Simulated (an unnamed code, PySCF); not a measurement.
Gas-phase reaction 5 R1 → P1, each structure at its B3LYP-D3(BJ)/def2-TZVP stationary point, reached from a drawn start (curvature not checked).
R1, H2O (SMILES O) (charge 0, multiplicity 1):
```xyz
3

O      0.000     0.000     0.390
H      0.000     0.765    -0.195
H      0.000    -0.765    -0.195
```
P1, H10O5 (SMILES O.O.O.O.O) (charge 0, multiplicity 1):
```json
[
 {"atom": "O", "x (Å)": "1.7767", "y (Å)": "0.0760", "z (Å)": "-0.3496"},
 {"atom": "H", "x (Å)": "1.1310", "y (Å)": "0.7463", "z (Å)": "-0.6252"},
 {"atom": "H", "x (Å)": "1.4997", "y (Å)": "-0.6955", "z (Å)": "-0.8776"},
 {"atom": "O", "x (Å)": "-0.8817", "y (Å)": "0.9822", "z (Å)": "-1.0781"},
 {"atom": "H", "x (Å)": "-1.3740", "y (Å)": "1.7279", "z (Å)": "-1.4327"},
 {"atom": "H", "x (Å)": "-1.2319", "y (Å)": "0.8128", "z (Å)": "-0.1646"},
 {"atom": "O", "x (Å)": "0.0672", "y (Å)": "-1.5020", "z (Å)": "-1.9549"},
 {"atom": "H", "x (Å)": "-0.4533", "y (Å)": "-0.6832", "z (Å)": "-1.8488"},
 {"atom": "H", "x (Å)": "0.1411", "y (Å)": "-1.6583", "z (Å)": "-2.9009"},
 {"atom": "H", "x (Å)": "-2.1334", "y (Å)": "-0.3284", "z (Å)": "1.5999"},
 {"atom": "O", "x (Å)": "-1.5803", "y (Å)": "0.4454", "z (Å)": "1.4534"},
 {"atom": "H", "x (Å)": "-0.7007", "y (Å)": "0.2260", "z (Å)": "1.8500"},
 {"atom": "H", "x (Å)": "1.3509", "y (Å)": "-0.1764", "z (Å)": "1.3146"},
 {"atom": "O", "x (Å)": "0.9161", "y (Å)": "-0.2315", "z (Å)": "2.2014"},
 {"atom": "H", "x (Å)": "1.4727", "y (Å)": "0.2586", "z (Å)": "2.8134"}
]
```

P less R. No zero-point or thermal terms. One arrangement of each flexible species, with no search for the lowest. No counterpoise correction.

Programs: unnamed code; PySCF for the D3/D4 terms. Each number belongs to the level named beside it.

Question: Predict the reaction energy from r2SCAN-D4/def2-TZVPPD.

Answer: -161 kJ/mol

Question: What is the computed reaction energy (PBE-D4/def2-TZVPPD)?

Answer: -163 kJ/mol

Question: Predict the reaction energy from PBE0-D4/def2-TZVPPD.

Answer: -157 kJ/mol
